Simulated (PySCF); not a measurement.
Isomers of C5H5FP2, one GFN2-xTB conformer each. Single-point energies are computed at PBE0/pcSseg-1 (PySCF, gas phase, no added dispersion term), electronic only.

Task: Rank them by PBE0/pcSseg-1 energy, lowest first (kcal/mol).
A. `c1pc(pc(c1)C)F`
B. `Cc1pcc(F)cp1`
C. `Cc1cpcc(F)p1`
D. `CC1=CP=CP=C1F`
E. `CC1=PC=C(F)P=C1`
F. `CC1=PC=PC=C1F`
G. `CC1=CP=C(F)P=C1`
H. `Cc1pccc(F)p1`

Result: F (0.0), B (2.8), D (4.1), C (6.5), H (6.9), E (7.0), G (9.3), A (9.4).

Neighbours under 2.5 kcal/mol apart (Cc1pcc(F)cp1 and Cc1cpcpc1F; Cc1cpcpc1F and Cc1cpcc(F)p1; Cc1cpcc(F)p1 and Cc1pccc(F)p1; Cc1pccc(F)p1 and Cc1cpc(F)cp1; others) can change places with a better method, another conformer or zero-point energy. GFN2-xTB itself gives, in the same order: 0.0, 1.4, 1.6, 0.7, 4.3, 1.0, 3.3, 4.6. Both levels put the same isomer lowest; measured from each level's own lowest isomer, the values differ by up to 6.0 kcal/mol (Cc1cpc(F)pc1: 3.3 against 9.3).

Task: Which frontier levels, dipoles and rotational constants go with these structures?

Result: 
```tsv
SMILES	HOMO (eV, PBE0/pcSseg-1)	LUMO (eV)	dipole (D)	A, B, C (MHz)
Cc1pcpcc1F	-7.37	-2.22	0.59	2078, 1421, 848.3
Cc1pcc(F)cp1	-7.44	-2.33	0.98	2488, 1202, 814.6
Cc1cpcpc1F	-7.22	-2.14	1.58	2086, 1424, 850.7
Cc1cpcc(F)p1	-7.15	-2.55	2.17	1842, 1492, 828.7
Cc1pccc(F)p1	-7.21	-2.16	1.23	2283, 1320, 840.8
Cc1cpc(F)cp1	-7.09	-2.57	2.27	2578, 1173, 810.2
Cc1cpc(F)pc1	-7.37	-2.28	3.60	2454, 1223, 820.2
Cc1ccpc(F)p1	-7.34	-2.20	3.56	2290, 1325, 843.8
```

Run times: 8 timed runs behind this (PBE0/pcSseg-1 NMR shielding; inputs of 13 atoms) needed 21 to 71 s of wall time each (median 26 s), on one thread of various Arm Neoverse processors (where recorded). Some hosts were shared with other jobs, which can slow a run.
